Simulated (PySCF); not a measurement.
Ranking problems on computed properties.

Each SMILES stands for a single optimised conformer of the isolated species, non-relativistic unless stated; the electronic structure was computed with PySCF and density fitting.

The conformers computed, where there is a choice (atom-mapped SMILES and torsion angles):
- `[SiH3:1][CH2:2][GeH:3]1[CH2:4][CH2:5][CH2:6]1`: Si1–C2–Ge3–C4 156°
- `[CH3:1][C:2](=[Se:3])[CH2:4][C@H:5]([CH3:6])[F:7]`: C1–C2–C4–C5 -89°, C2–C4–C5–C6 -179°
- `[OH:1][B:2]([OH:3])[Si@H:4]([SiH3:5])[GeH3:6]`: O1–B2–Si4–Si5 120°, H–O1–B2–O3 0°, H–O3–B2–O1 1°
- `[F:1][C:2]([F:3])([F:4])[P:5]([CH2:6][PH2:7])[CH:8]1[CH2:9][CH2:10]1`: F1–C2–P5–C6 66°, C2–P5–C6–P7 170°, C2–P5–C8–C9 154°, H–P7–C6–P5 -53°, H–P7–C6–P5 41°

The conformers of `CCO[SiH]1CC=CC1` aren't listed.

(1) Rank by electronic spatial extent ⟨r²⟩ about the centre of nuclear charge, highest first (B3LYP/def2-SVPD at PBE0-D3(BJ)/def2-SVP geometries).
A. `OB([Si@H]([SiH3])[GeH3])O`
B. `[SiH3]C#C[SiH3]`
C. `CC(=[Se])C[C@H](C)F`
D. `[SiH3][CH2][GeH]1[CH2]C[CH2]1`
E. `FC(F)(F)P(CP)C1CC1`

(2) Rank by static isotropic polarisability, highest first (B3LYP/def2-SVPD at PBE0-D3(BJ)/def2-SVP geometries).
A. `OB(O)[Si@H]([SiH3])[GeH3]`
B. `[SiH3]C#C[SiH3]`
C. `CCO[SiH]1CC=CC1`
D. `FC(F)(F)P(CP)C1CC1`
E. `CC(=[Se])C[C@H](C)F`
F. `[SiH3][CH2][GeH]1[CH2]C[CH2]1`

(3) Rank by HOMO–LUMO gap, highest first (B3LYP/def2-SVPD at PBE0-D3(BJ)/def2-SVP geometries).
A. `[SiH3][CH2][GeH]1[CH2]C[CH2]1`
B. `[SiH3]C#C[SiH3]`
C. `OB(O)[Si@H]([SiH3])[GeH3]`
D. `CC(=[Se])C[C@H](C)F`

(4) Give the two extremes of that set in kcal/mol.

(5) Rank by vertical ionisation energy, lowest first (ΔSCF B3LYP/def2-SVPD at PBE0-D3(BJ)/def2-SVP geometries).
A. `FC(F)(F)P(CP)C1CC1`
B. `[SiH3]C#C[SiH3]`
C. `[GeH3][Si@H](B(O)O)[SiH3]`
D. `CCO[SiH]1CC=CC1`

(6) Rank by lowest triplet excitation (Tamm–Dancoff), lowest first (TDA B3LYP/def2-SVPD at PBE0-D3(BJ)/def2-SVP geometries).
A. `C1=CC[SiH](OCC)C1`
B. `[SiH3]C#C[SiH3]`
C. `[SiH3][CH2][GeH]1[CH2]C[CH2]1`
D. `OB(O)[Si@H]([SiH3])[GeH3]`

(7) By how much do the two ends of that ranking differ?

(8) Rank by lowest singlet excitation, highest first (TDDFT B3LYP/def2-SVPD at PBE0-D3(BJ)/def2-SVP geometries).
A. `[GeH3][Si@@H]([SiH3])B(O)O`
B. `[Se]=C(C)C[C@@H](F)C`
C. `FC(F)(F)P(CP)C1CC1`
D. `CCO[SiH]1CC=CC1`
E. `[SiH3]C#C[SiH3]`
F. `[SiH3][CH2][GeH]1[CH2]C[CH2]1`

(9) Give the two extremes of that set as wavelengths.

Answers

(1) E (2106 bohr²), A (1769 bohr²), C (1459 bohr²), D (1329 bohr²), B (934 bohr²).

(2) A (121.3 au), D (112.5 au), F (107.5 au), C (99.6 au), E (94.6 au), B (82.7 au).

(3) A (7.49 eV), B (7.04 eV), C (6.60 eV), D (3.39 eV).

(4) `CC(=[Se])C[C@H](C)F`: 78 kcal/mol; `[SiH3][CH2][GeH]1[CH2]C[CH2]1`: 173 kcal/mol.

(5) D (9.00 eV), A (9.17 eV), C (9.36 eV), B (10.11 eV).

(6) A (4.33 eV), B (4.53 eV), D (5.35 eV), C (6.12 eV).

(7) By 1.79 eV, between `[SiH3][CH2][GeH]1[CH2]C[CH2]1` and `CCO[SiH]1CC=CC1`.

(8) F (6.60 eV), D (6.40 eV), C (6.12 eV), A (5.89 eV), E (5.48 eV), B (2.13 eV).

(9) `CC(=[Se])C[C@H](C)F`: 582 nm; `[SiH3][CH2][GeH]1[CH2]C[CH2]1`: 188 nm.

Cost: 6 timed runs behind this (TDDFT B3LYP/def2-SVPD; inputs of 10 to 20 atoms) took 32 s to 9.5 min of wall time each (median 4.9 min), on one thread of various Arm Neoverse and Intel Xeon processors (where recorded). Some hosts were shared with other jobs, which can slow a run.
